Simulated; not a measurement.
Initial-state core-level shifts of the polonium ion Po+ when its valence configuration changes from [Hg] 6p3. Calculated with a radial shooting solver on a logarithmic mesh with Libxc functionals: Dirac Kohn-Sham, PBEsol, spin-unpolarised, spherical densities, point nucleus; open shells fill j = l - 1/2 first. Shifts are changes of the shell-averaged eigenvalues in eV (positive: less bound).

valence,1s,2p,4p,5s
[Xe] 4f14 5d10 6s1 6p4,-2.095,-2.027,-2.039,-2.010
[Xe] 4f14 5d9 6s2 6p4,-6.753,-7.011,-6.759,-6.214
[Xe] 4f13 5d10 6s1 6p5,-24.154,-25.642,-23.918,-13.182
[Xe] 4f13.5 5d10 6s1.5 6p4,-12.008,-12.741,-11.923,-6.607
[Xe] 4f14 5d10 6p5,-4.114,-3.978,-4.002,-3.942
[Xe] 4f14 5d8 6s2 6p5,-13.569,-14.110,-13.555,-12.376
[Xe] 4f13.5 5d10 6s0.5 6p5,-14.034,-14.698,-13.891,-8.539
[Xe] 4f12 5d10 6s2 6p5,-44.983,-48.189,-44.363,-22.591
[Xe] 4f13.5 5d10 6p5.5,-15.023,-15.651,-14.851,-9.481

Time and hardware: 10 timed runs behind this took 0.14 to 0.15 s of wall time each (median 0.15 s), on one thread (processor not recorded).
